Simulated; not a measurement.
All-electron atom: Pm2+ in [Kr] 4d10 4f5 5s2 5p5.5 6s0.5 (fractional occupations, a model configuration).

Calculated with a radial shooting solver on a logarithmic mesh with Libxc functionals: Dirac Kohn-Sham, SOGGA, spin-unpolarised, spherical densities, finite nucleus; open shells fill j = l - 1/2 first; Fermi nuclear charge, rms radius 4.962 fm.

Energy parts (hartree):
| part | energy |
|---|---|
| total | -10021.5116 |
| kinetic | 10834.8910 |
| electron-nucleus | -24491.0254 |
| Hartree | 3859.7960 |
| exchange-correlation | -225.1732 |

Orbitals (lengths in bohr, moments of r in powers of bohr):
orbital  occ.  eigenvalue (hartree)      <r>   <1/r>
1s1/2       2             -1652.621  0.02319   67.40
2s1/2       2             -269.0515  0.09848   15.99
2p1/2       2             -254.8635  0.08246   15.97
2p3/2       4             -234.2885  0.08898   14.29
3s1/2       2             -59.08888   0.2603   5.801
3p1/2       2             -52.99890   0.2499   5.716
3p3/2       4             -48.86218   0.2625   5.295
3d3/2       4             -38.26179   0.2339   5.168
3d5/2       6             -37.36491   0.2379   5.062
4s1/2       2             -12.18739   0.5932   2.414
4p1/2       2              -9.87073   0.6085   2.308
4p3/2       4              -8.96728   0.6372   2.166
4d3/2       4              -5.15491   0.6832   1.946
4d5/2       6              -4.99450   0.6935   1.910
5s1/2       2              -2.09986    1.433  0.9279
5p1/2       2              -1.47379    1.605  0.8191
5p3/2     3.5              -1.34907    1.690  0.7708
4f5/2       5              -0.64706    1.012   1.328
4f7/2       0              -0.62947    1.026   1.313
6s1/2     0.5              -0.52721    3.574  0.3565

The highest occupied level is 6s1/2 at -14.346 eV. The configuration is held as typed, so some empty levels lie below it. The density falls to 0.001 e/bohr^3 at r = 3.98 bohr. Summed over all electrons, <r^2> = 46.09 bohr^2, which gives a Langevin (diamagnetic) susceptibility term of -36.5 x 10^-6 cm^3/mol.

Timing: the calculation behind this took 0.14 s on one thread (processor not recorded).
